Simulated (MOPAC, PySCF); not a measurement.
C4H5ClSi, SMILES `C1(Cl)[SiH2]C=CC=1`, neutral singlet in the gas phase. 

Cartesian coordinates (Å):
```xyz
11

Cl     2.9683    -0.0320     0.4251
C      1.2579    -0.0814     0.1747
C      0.5605    -1.2109    -0.0174
C     -0.8937    -1.0284    -0.2121
C     -1.3812     0.2253    -0.1808
Si     0.0602     1.3692     0.1197
H      1.0056    -2.1988    -0.0333
H     -1.5128    -1.9051    -0.3724
H     -2.4316     0.4393    -0.3148
H      0.3551     2.3080    -0.9859
H      0.0117     2.1148     1.3972
```
Charge 0, spin multiplicity 1.

All levels are single points at this geometry (B3LYP-D3(BJ)/def2-TZVP); Pople sets use spherical d functions. Orbital energies aren't observables, and empty levels follow the basis.

AM1 in MOPAC gives gap (eV) = 9.19.

Task: Estimate the gap (eV) from each of these levels: B3LYP-D3(BJ)/def2-TZVP in PySCF; PBE-D3(BJ)/def2-TZVP in PySCF; M06-2X/6-31G* in PySCF; PBE/6-31G* in PySCF; PM7 in MOPAC.

Result: 
```csv
level,gap (eV)
B3LYP-D3(BJ)/def2-TZVP in PySCF,4.52
PBE-D3(BJ)/def2-TZVP in PySCF,3.03
M06-2X/6-31G* in PySCF,7.01
PBE/6-31G* in PySCF,3.09
PM7 in MOPAC,9.22
```
